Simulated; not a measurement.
Reactions of `FC[SiH]([SiH3])Cl`.

Computed with an electronic-structure code on PBE0-D4/def2-TZVP structures; ΔE is electronic, products minus reactants. CCSD(T)/CBS is the MP2 limit (def2-TZVPP, def2-QZVPP) plus CCSD(T) − MP2 in def2-TZVPP, frozen cores. This one scheme is used for every species. Each species was taken in one conformer, which may not be the lowest.

(1) Order these by ΔE at CCSD(T)/CBS, lowest first. (An estimate is asked.)
A. `FC[SiH]([SiH3])Cl` → `FC[SiH3]` + `[SiH]Cl`
B. `FC[SiH]([SiH3])Cl` → `F[SiH2]C[SiH2]Cl`
C. `FC[SiH]([SiH3])Cl` + H₂S → `FC[SiH]([SiH3])S` + HCl
D. `FC[SiH]([SiH3])Cl` + CH₄ → `C[SiH]([SiH3])CF` + HCl
E. `FC[SiH]([SiH3])Cl` + CH₃NH₂ → `CN[SiH]([SiH3])Cl` + fluoromethane
F. `FC[SiH]([SiH3])Cl` + H–F → `F[SiH]([SiH3])Cl` + fluoromethane
G. `FC[SiH]([SiH3])Cl` + SiH₄ → `FC[SiH]([SiH3])[SiH3]` + HCl
H. `FC[SiH]([SiH3])Cl` + H₂ → `FC[SiH2][SiH3]` + HCl

Largest T1 diagnostic: 0.013, for `[SiH]Cl`.

Answers

(1) B (-2.70 eV), F (-1.54 eV), E (-0.86 eV), C (+0.40 eV), H (+0.81 eV), G (+0.94 eV), D (+1.06 eV), A (+2.08 eV).

Wall-clock times of runs on species here: MP2/def2-QZVPP single point (10 runs), 4.8 to 29 s each. They ran on 2 to 4 threads of various AMD EPYC, Arm Neoverse and Intel Xeon processors (where recorded), plus one NVIDIA H100 GPU for one of the runs. Some shared hosts and GPUs; development build.
